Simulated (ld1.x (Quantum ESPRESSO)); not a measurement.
Logarithmic derivatives: Lr, TM

```json
{
  "Element": "lawrencium (Lr)",
  "Generator": "ld1.x (Quantum ESPRESSO) 7.5",
  "Type": "norm-conserving Troullier–Martins (Kleinman–Bylander form)",
  "Functional": "PBE",
  "Relativity": "scalar-relativistic",
  "Frozen core": "[Xe] 4f14 5d10 6s2",
  "Valence charge": "23",
  "Reference configuration": "5f13.5 6p6 6d0.5 7s2 7p1",
  "Partial waves": "7s (bound): rc 2.75 bohr; 6p (bound): rc 1.70 bohr; 6d (bound): rc 3.45 bohr; 5f (bound): rc 1.40 bohr",
  "Local potential": "all-electron potential smoothed inside 1.90 bohr (lloc = -1)",
  "Core correction": "Bessel-smoothed model core inside 1.30 bohr"
}
```

Occupied shells without a wave of their own: 7p. They enter only through the test configuration that unscreens the potential, and ld1.x also counts them in the model core charge.

The phase is arctan(r·u′/u) with u = r·R(r), unwrapped; energies in Ry, scanned from -4 to 5 Ry. A pole is an energy at which the radial function vanishes at the test radius. The pseudo phase is shifted by a multiple of π to meet the all-electron one at the reference energy, and phase errors are pseudo minus all-electron; the curves can meet again beyond the range given. Levels narrower than the energy grid can be missing from the lists of poles.

Problem. For each channel, where are the poles, and over which energies does the pseudopotential scatter like the atom?

Solution.

| channel | radius (bohr) | reference energy (Ry) | poles, all-electron | poles, pseudo | unbroken range about the reference energy with phases within 0.05 rad | phase error 1 Ry above the reference energy (rad) |
| --- | --- | --- | --- | --- | --- | --- |
| s | 3.75 | -0.51 | 0.10, 4.30 | 0.09, 2.77 | below 1.0 | -0.011 |
| p | 3.75 | -2.50 | -2.48, 1.29 | -2.48, 1.28 | below 3.1 | -0.000 |
| d | 3.75 | -0.26 | -0.01, 3.12 | -0.01, 3.16 | below 1.3 | +0.004 |
| f | 3.75 | -1.25 | 2.04 | 2.10 | below 3.1 | +0.000 |

Note: ghost state, extra bound levels that the all-electron valence spectrum of the same l lacks: s at -87.8 eV. A true bound ghost makes a file unfit for plane-wave use. ld1.x takes every shell without a wave as core, so the model core holds the 7p electrons as well and exchange and correlation see them twice. This cancels in the reference configuration, but the file is broken for other ones, and its errors say nothing about a proper core correction.

Phases in the p channel:

```csv
E (Ry),all-electron,pseudo
-4.00,1.428,1.428
-3.52,1.416,1.416
-3.04,1.399,1.399
-2.56,1.314,1.314
-2.08,-1.768,-1.768
-1.60,-1.810,-1.810
-1.12,-1.876,-1.876
-0.64,-2.028,-2.028
-0.16,-2.695,-2.698
0.32,-4.265,-4.267
0.80,-4.595,-4.596
1.28,-4.711,-4.712
1.76,-4.787,-4.788
2.24,-4.867,-4.870
2.72,-5.008,-5.019
3.20,-5.552,-5.637
3.68,-7.265,-7.322
4.16,-7.630,-7.646
4.64,-7.738,-7.747
```

Run time: the calculation behind this took 2 s on one thread (processor not recorded).
